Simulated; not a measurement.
Program: an electronic-structure code.

Input file:

```yaml
crystal:
  periodic: [false, false, false]
  atoms:
    - { symbol: Zr, position_ang: [-0.142975, -0.25314, 0.061398] }
    - { symbol: Cl, position_ang: [-0.060035, -0.055288, 2.421964] }
    - { symbol: O, position_ang: [1.633108, -0.31701, -0.613782] }
    - { symbol: H, position_ang: [2.507888, -0.26725, -1.004901] }
    - { symbol: O, position_ang: [-1.073752, 1.244461, -0.649409] }
    - { symbol: H, position_ang: [-1.460707, 2.022211, -1.056922] }
    - { symbol: Cl, position_ang: [-1.277828, -2.234884, -0.573847] }
basis:
  gaussian: { orbitals: def2-SVP }
hamiltonian:
  xc: r2scan
  dispersion: d4
md:
  timestep: 2.5
  n_steps: 25
  ensemble: nvt_langevin
  temperature: 2000.0
  initial_velocities: maxwell_boltzmann
  seed: 404445
  temperature_schedule: [{ n_steps: 500, end_temperature: 100.0 }]
```

Command:

```bash
$ dft run input.yaml --threads 2 --pin off --max-ram 3072MiB --backend cpu --events-out ev --progress --plain --runs-dir out
```

Question: What happens when this is run?

Answer: The input was rejected before any iteration.

```
Error: invalid value for `md.temperature_schedule`: takes 500 steps (the sum of its n_steps), more than the run's md.n_steps: 25 — raise that, or shorten the schedule
```

The r2SCAN-D4/def2-SVP dynamics run behind this (7 atoms in its input) lasted 0.03 s of wall time on 2 threads of Arm Neoverse V1. The host was shared, so the time is rough. The program was a development build.
